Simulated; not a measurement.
Computed with an electronic-structure code on PBE0-D4/def2-TZVP structures; ΔE is electronic, products minus reactants. CBS: MP2 limit from def2 TZ/QZ plus the TZ coupled-cluster correction, frozen cores. This one scheme is used for every species. Functionals use def2-TZVPP. For Ge outer-core shells are correlated without core-valence functions, which leaves a few kJ/mol of doubt a bond. Scalar relativity is left out up to krypton. Each species was taken in one conformer, which may not be the lowest.

Consider the formal hydrolysis of a Ge–N bond: `C[NH][GeH]([F])[O]C` + H₂O → `C[O][GeH]([OH])[F]` + CH₃NH₂.

`C[NH][GeH]([F])[O]C`:

Cartesian coordinates in Å:
```
C 1.253 2.327 0.400
N 0.233 1.446 -0.130
Ge 0.126 -0.284 0.332
F 1.436 -1.257 -0.301
O -1.317 -0.883 -0.469
C -1.553 -2.273 -0.549
H 0.912 3.365 0.370
H 2.212 2.265 -0.129
H 1.441 2.085 1.450
H -0.029 1.646 -1.084
H 0.184 -0.501 1.847
H -2.460 -2.420 -1.139
H -0.727 -2.799 -1.039
H -1.713 -2.718 0.441
```

H₂O:

Z-matrix (Å, degrees):
```
O
H 1 0.960
H 1 0.960 2 105.1
```

`C[O][GeH]([OH])[F]`:

Z-matrix (Å, degrees):
```
C
O 1 1.416
H 1 1.095 2 111.7
H 1 1.095 2 111.3 3 122.1
H 1 1.091 2 107.5 3 -119.1
Ge 2 1.746 1 120.6 3 -51.8
F 6 1.738 2 109.0 1 -65.2
O 6 1.758 2 110.5 1 48.8
H 6 1.520 2 108.4 1 174.9
H 8 0.961 6 112.0 2 -118.6
```

CH₃NH₂:

Z-matrix (Å, degrees):
```
C
N 1 1.453
H 1 1.092 2 109.4
H 1 1.100 2 115.4 3 -121.6
H 1 1.092 2 109.4 3 116.8
H 2 1.012 1 110.6 3 62.6
H 2 1.012 1 110.6 3 -179.3
```

(1) Is it downhill or uphill in electronic energy at CCSD(T)/CBS, and by how much? (Estimate.)

(2) What do these levels give: PBE0-D4, B2PLYP, HF/def2-TZVPP, MP2/def2-TZVPP, HF/def2-QZVPP, MP2/def2-QZVPP? (Best estimate.)

Largest T1 diagnostic among the species: 0.012.

## Answers

(1) The calculation gave: Downhill: ΔE = -0.19 eV.

(2) Computed: PBE0-D4 -0.23, B2PLYP -0.29, HF/def2-TZVPP -0.36, MP2/def2-TZVPP -0.22, HF/def2-QZVPP -0.36, MP2/def2-QZVPP -0.19 eV.

The D4 term adds +0.06 eV with B3LYP and +0.04 eV with PBE0; it sums over pairs of atoms, weighted by their polarisabilities, and B3LYP, whose exchange is more repulsive, gets the larger term. In def2-TZVPP, CCSD(T) changes the Hartree–Fock value by +0.12 eV (the triples alone add +0.01 eV) and MP2 changes it by +0.14 eV.

B3LYP here is the variant with VWN-RPA as its local correlation; programs differ in this.

Wall-clock times of runs on species here (3 to 14 atoms): CCSD(T)/def2-QZVPP single point, 1.4 s on 2 threads; PBE0-D4/def2-TZVPP single point (4 runs), 0.2 to 4 s each on 2 threads, plus one NVIDIA H100 GPU for one of the runs; MP2/def2-QZVPP single point (3 runs), 4.5 to 7 s each on 2 threads, plus one NVIDIA H100 GPU for 2 of the runs; CCSD(T)/def2-TZVPP single point (4 runs), 0.3 to 7.5 s each on 2 threads, plus one NVIDIA H100 GPU for 2 of the runs; PBE0-D4/def2-TZVP vibrational analysis (2 runs), 0.8 to 25 s each on 2 threads; PBE0-D4/def2-TZVP relaxation (4 runs), 0.8 to 51 s each on 2 threads, plus one NVIDIA H100 GPU for 2 of the runs. The processor was AMD EPYC 7R13 (where recorded). Some hosts and some GPUs were shared, and the program was a development build.
